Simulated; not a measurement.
A set of 12 reactions (ligand exchange), with CCSD(T)/CBS values in kJ/mol:

| reaction | ΔE |
| --- | --- |
| `O[SiH](F)O[SiH2]F` + `BCS` → `BCS[SiH2]F` + `O[SiH](O)F` | 59.2 |
| `CB[SiH2][SiH2]Cl` + `CN[SiH3]` → `CN([SiH3])[SiH2]Cl` + `CB[SiH3]` | -64.8 |
| `[GaH2][GaH2]` + H₂Se → `[GaH2][SeH]` + `[GaH3]` | -76.8 |
| `C[O][GeH]([Cl])[O][SiH3]` + `C=C[Si](N)(O)Cl` → `C=C[Si](N)(Cl)O[SiH3]` + `C[O][GeH]([OH])[Cl]` | -5.7 |
| `O[SiH2]/C=C/Cl` + `O[SiH2][SiH3]` → `O[SiH2]O[SiH2][SiH3]` + `C=CCl` | -122.0 |
| `Cl[SiH2][NH][GeH2][Cl]` + `C=CCN` → `C=CCN[SiH2]Cl` + `[NH2][GeH2][Cl]` | -4.5 |
| `[SiH3][O][Mg][O][SiH3]` + `N[SiH2][SiH2]Cl` → `[SiH3]N[SiH2][SiH2]Cl` + `[OH][Mg][O][SiH3]` | 70.6 |
| `[SiH3]N[SiH2]S` + `OB(O)O` → `OB(O)O[SiH3]` + `N[SiH2]S` | -30.3 |
| `BC1BNC1` + `SBS` → `BSBS` + `B1CCN1` | -46.8 |
| `[AlH2][CH2][GaH2]` + `[CH2]1[NH][AlH]1` → `[AlH2][N]1[CH2][AlH]1` + `[CH3][GaH2]` | -83.8 |
| `ClBC1CO1` + CH₃OH → `COBCl` + `C1CO1` | -132.6 |
| `[SiH3]BO[SiH3]` + `C[NH][AlH][F]` → `C[N]([SiH3])[AlH][F]` + `OB[SiH3]` | 31.7 |

Computed with an electronic-structure code on PBE0-D4/def2-TZVP structures; ΔE is electronic, products minus reactants. CCSD(T)/CBS adds triple-zeta CCSD(T) − MP2 to the extrapolated MP2 energy (def2 sets, frozen cores). This one scheme is used for every species. Functionals use def2-TZVPP. B3LYP here is the variant with VWN-RPA as its local correlation; programs differ in this. For Ga, Ge, Mg, Se outer-core shells are correlated without core-valence functions, which leaves a few kJ/mol of doubt a bond. Scalar relativity is left out up to krypton. One conformer a species, not always the lowest.

(1) Give the mean, mean absolute and largest difference (level minus CCSD(T)/CBS, kJ/mol) for: PBE-D4, ωB97X-V, ωB97M-V, PBE, r2SCAN, B3LYP, SCS-MP2/def2-TZVPP, CCSD/def2-TZVPP, CCSD(T)/def2-TZVPP, HF/def2-QZVPP, MP2/def2-QZVPP, SCS-MP2/def2-QZVPP, HF/CBS(def2), MP2/CBS(def2). (Estimate.)

The largest T1 diagnostic in the set is 0.015, for `BSBS` (customary mark 0.02).

CCSD(T)/CBS is a level of theory with its own doubt, and the functionals carry their triple-zeta basis error, so these figures describe this set and don't rank the functionals.

## Answers

(1) The program gave:
```csv
level,mean,mean absolute,largest
PBE-D4,1.6,8.6,21.6
ωB97X-V,-0.9,2.0,-4.7
ωB97M-V,-1.2,2.2,-6.1
PBE,2.4,7.7,23.8
r2SCAN,-0.2,3.2,9.3
B3LYP,0.4,4.4,8.5
SCS-MP2/def2-TZVPP,-2.1,3.5,-9.8
CCSD/def2-TZVPP,-0.3,2.0,7.1
CCSD(T)/def2-TZVPP,-0.5,1.4,-3.2
HF/def2-QZVPP,-2.0,12.8,25.5
MP2/def2-QZVPP,-2.2,2.4,-8.3
SCS-MP2/def2-QZVPP,-1.9,3.6,-9.3
HF/CBS(def2),-2.0,12.9,25.9
MP2/CBS(def2),-2.0,2.4,-7.9
```

Wall-clock times of runs on species here (3 to 15 atoms): PBE-D4/def2-TZVPP single point (48 runs), 0.55 to 23 s each on 2 to 4 threads, plus one NVIDIA H100 GPU for 5 of the runs; B97M-V/def2-TZVPP single point (37 runs), 1.4 to 17 s each on 2 to 4 threads; CCSD(T)/def2-QZVPP single point (6 runs), 5.5 to 87 s each on 2 to 4 threads, plus one NVIDIA H100 GPU for 2 of the runs; PBE0-D4/def2-TZVP vibrational analysis (37 runs), 4.5 s to 4 min each on 2 to 4 threads. They ran on various AMD EPYC, Arm Neoverse and Intel Xeon processors (where recorded). Some hosts and some GPUs were shared, so the times are rough. The program was a development build.
